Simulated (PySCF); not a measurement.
Correlation energy of At²⁺ (astatine, charge +2)

[Xe] 4f14 5d10 6s2 6p3, high-spin 4S determinant. Computed with PySCF 2.14 in def2-TZVPPD with the def2 core potential (60 electrons) (7s6p4d2f, 59 functions), with a scalar-relativistic core potential. Frozen: nothing; 23 electrons correlated.

| level | correlation energy (mhartree) |
| --- | --- |
| CCSD | -490.14 |
| (T) | -7.85 |
| CCSD(T) | -497.99 |

Diagnostics: T1 = 0.0031, D1 = 0.0109, largest double amplitude 0.028.

Is a single reference adequate?

Yes, within this model without spin-orbit coupling: T1 lies below 0.03 and no double amplitude reaches 0.07.

The basis has no tight functions for the innermost shells, so their pair energies are far from complete.

This basis was not built for core-valence correlation, so the inner-shell part is incomplete.

Spin-orbit coupling is strong in this species, so the high-spin LS determinant is a model state.
